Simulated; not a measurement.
Reactions of CH$_{6}$N$_{2}$SeSi (`N=C(N)[Se][SiH3]`).

Program: an electronic-structure code. Geometries: PBE0-D4/def2-TZVP. ΔE: electronic, gas phase. CBS: MP2 limit from def2 TZ/QZ plus the TZ coupled-cluster correction, frozen cores. This one scheme is used for every species, atoms too. Functionals use def2-TZVPP. B3LYP here is the variant with VWN-RPA as its local correlation; programs differ in this. No spin–orbit coupling; open shells (•) take unrestricted orbitals. Spin–orbit coupling would lower the free atoms: a little for C, Si; clearly for Se. Bonds to Se are less sure, by a few kJ/mol each and by 10 to 20 or more in all where they break to atoms, as the def2 sets lack core-valence functions. Scalar relativity is left out up to krypton. Each species was taken in one conformer, which may not be the lowest.

| reaction | CCSD(T)/CBS(def2) (kcal/mol) |
| --- | --- |
| `N=C(N)[Se][SiH3]` → C• + 6 H• + 2 N• + Se• + Si• | 892.4 |
| `N=C(N)[Se][SiH3]` + H₂Se → `N=C(N)[SeH]` + `[SiH3][SeH]` | 0.8 |
| `N=C(N)[Se][SiH3]` + `NC(N)(F)F` → `NC(F)(F)N[SiH3]` + `N=C(N)[SeH]` | 4.5 |
| `N=C(N)[Se][SiH3]` + `O[SiH](O)[SiH3]` → `O[SiH]([SiH3])O[SiH3]` + `N=C(N)[SeH]` | ? |
| `N=C(N)[Se][SiH3]` + `NN` → `NN[SiH3]` + `N=C(N)[SeH]` | 6.0 |
| `N=C(N)[Se][SiH3]` → `N=C(N)[SeH]` + `[SiH2]` | 71.6 |
| `N=C(N)[Se][SiH3]` + `O[SiH3]` → `[SiH3][SeH]` + `N=C(N)O[SiH3]` | ? |
| `N=C(N)[Se][SiH3]` + `CCF` → `FC[Se][SiH3]` + `CC(=N)N` | ? |
| `N=C(N)[Se][SiH3]` + `[SiH3]CS` → `[SiH3]C[Se][SiH3]` + `N=C(N)S` | -1.3 |
| `N=C(N)[Se][SiH3]` + `C[SiH2]O` → `C[SiH2]O[SiH3]` + `N=C(N)[SeH]` | -10.2 |

Task: Fill in the missing values. (An estimate is asked.)

Result: Computed: `N=C(N)[Se][SiH3]` + `O[SiH](O)[SiH3]` → `O[SiH]([SiH3])O[SiH3]` + `N=C(N)[SeH]`: -9.0 kcal/mol; `N=C(N)[Se][SiH3]` + `O[SiH3]` → `[SiH3][SeH]` + `N=C(N)O[SiH3]`: +0.2 kcal/mol; `N=C(N)[Se][SiH3]` + `CCF` → `FC[Se][SiH3]` + `CC(=N)N`: +3.9 kcal/mol.

Largest T1 diagnostic: 0.014, for `[SiH2]`.

Wall-clock times of runs on species here (3 to 13 atoms): PBE0-D4/def2-TZVPP single point (21 runs), 0.25 to 14 s each on 2 to 4 threads; PBE0-D4/def2-TZVP vibrational analysis (17 runs), 0.9 s to 6.1 min each on 2 to 4 threads, plus one NVIDIA H100 GPU for 2 of the runs. They ran on various AMD EPYC, Arm Neoverse and Intel Xeon processors (where recorded). Some hosts and some GPUs were shared, and the program was a development build.
